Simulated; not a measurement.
Results at the PBE0-D4/def2-TZVP geometry: LUMO energy (B3LYP/def2-TZVPP) -0.86 eV; HOMO–LUMO gap (ωB97M-V/def2-TZVPP) 11.48 eV; size of the dipole moment (ωB97M-V/def2-TZVPP) 0.91 D.

Each molecule was computed in one conformer, which needn't be the lowest.

Task: Which molecule gave them?
A. `CC1(O)C=NC1`
B. `OB[NH][GaH2]`
C. `FC1([SeH])C[SiH2]1`
D. `CCN=C=CO`

Result: A. The others give `OB[NH][GaH2]`: -0.69, 10.79, 1.46; `CCN=C=CO`: -0.89, 9.57, 1.74; `FC1([SeH])C[SiH2]1`: -0.78, 10.14, 2.02.

B3LYP here is the variant with VWN-RPA as its local correlation; programs differ in this.

Wall-clock times of runs on species here: PBE0-D4/def2-TZVP vibrational analysis (2 runs), 2.4 to 3.4 min each. They ran on 2 to 4 threads of Arm Neoverse V2 (where recorded). Some shared hosts; development build.
